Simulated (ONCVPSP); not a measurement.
**Varying the ONCV potential for americium (Am)**

Base potential:

ONCVPSP 4.0.1 input, shortened (lines: element, Z, core and valence counts, functional; n l f; lmax; l rc ep ncon nbas qcut; lloc lpopt rc5 dvloc0; l nproj debl; icmod fcfact rcfact), PBE, scalar-relativistic:

```
  Am 95.00   14    3        4      upf
    1    0    2.00
    2    0    2.00
    2    1    6.00
    3    0    2.00
    3    1    6.00
    3    2   10.00
    4    0    2.00
    4    1    6.00
    4    2   10.00
    4    3   14.00
    5    0    2.00
    5    1    6.00
    5    2   10.00
    6    0    2.00
    5    3    7.00
    6    1    6.00
    7    0    2.00
    3
    0    3.15    0.00    3    7    1.70
    1    2.70    0.00    4    7    5.50
    2    3.15    0.27    4    7    3.50
    3    1.75    0.00    4    9    8.40
    4    5    1.45    0.00
    0    1    1.90
    1    2    0.50
    2    3    3.30
    3    3    0.40
    3    5.75    1.65
```

In the p channel the program set the typed energies aside and used -0.840, 0.250 Ha. In the d channel the program set the typed energies aside and used 0.050, 3.350, 6.650 Ha.

All-electron outer shells of the reference configuration (PBE, scalar-relativistic, ld1.x):

| shell | level (eV) | outermost node (bohr) | outermost maximum (bohr) |
| --- | --- | --- | --- |
| 6p | -22.86 | 0.83 | 1.52 |
| 7s | -3.88 | 1.66 | 3.43 |
| 5f | -2.53 | 0.41 | 0.96 |

Cutoffs, loose and tight: the cutoffs (Ha) at which the residual kinetic energy of the hardest occupied pseudo-wave falls to 1 and 0.1 mHa per electron. They do not see the model core or the augmentation charge, which bear on the density cutoff. Test errors are all-electron minus pseudo excitation energies from the reference, over the configurations 5f7 6p6 7s1; 5f7 6p6 7s0; 5f6 6p6 7s0; 5f7 6p6 6d1 7s1. A dash means not determined; rows that change the core or the reference have their own tests. The largest error is taken over the tests solved by every variant that gives reliable tests at all: 5f7 6p6 6d1 7s1; 5f7 6p6 7s0; 5f7 6p6 7s1.

A true bound ghost makes a file unfit for plane-wave use even where its test errors are small: the radial tests pick states by their node count and pass the ghost by.

```tsv
change	outcome	cutoff, loose	cutoff, tight	bound ghosts	GHOST(+) flags above zero	largest test error (meV)
base	generated, projector energies reset by the program	33 Ha	55 Ha	s	d, f	-49
s: qcut 1.3; p: qcut 4.3; d: qcut 2.7; f: qcut 6.5	generated, projector energies reset by the program	108 Ha	134 Ha	s, f	p, d	-39
s: qcut 1.9; p: qcut 6.1; d: qcut 3.9; f: qcut 9.3	generated, projector energies reset by the program	36 Ha	40 Ha	s	p, d	-53
s: qcut 2.1; p: qcut 6.8; d: qcut 4.3; f: qcut 10.4	failed: ERROR pspot: first pseudo wave function has node, program will stop	–	–	–	–	–
s: qcut 2.2; p: qcut 7.2; d: qcut 4.6; f: qcut 11	failed: ERROR pspot: first pseudo wave function has node, program will stop	–	–	–	–	–
s: qcut 2.4; p: qcut 7.8; d: qcut 4.9; f: qcut 11.9	failed: ERROR pspot: first pseudo wave function has node, program will stop	–	–	–	–	–
```

Task: What comes out with this change to the base: s: qcut 1.1; p: qcut 3.6; d: qcut 2.3; f: qcut 5.6?

Result: outcome: generated, projector energies reset by the program; cutoff, loose: 117 Ha; cutoff, tight: 160 Ha; bound ghosts: s, f; GHOST(+) flags above zero: p, f; largest test error (meV): -36.

Task: What comes out with this change to the base: s: qcut 1.5; p: qcut 4.9; d: qcut 3.1; f: qcut 7.4?

Result: outcome: generated, projector energies reset by the program; cutoff, loose: 56 Ha; cutoff, tight: 113 Ha; bound ghosts: s, f; GHOST(+) flags above zero: p, d; largest test error (meV): -43.

Task: What comes out with this change to the base: p: qcut 5.4; d: qcut 3.4; f: qcut 8.2?

Result: outcome: generated, projector energies reset by the program; cutoff, loose: 32 Ha; cutoff, tight: 76 Ha; bound ghosts: s; GHOST(+) flags above zero: p, d, f; largest test error (meV): -48.

Cost: 9 timed runs behind this (3 unconverged or failed) lasted 0.64 to 12 s of wall time each (median 9.9 s), on one thread (processor not recorded).
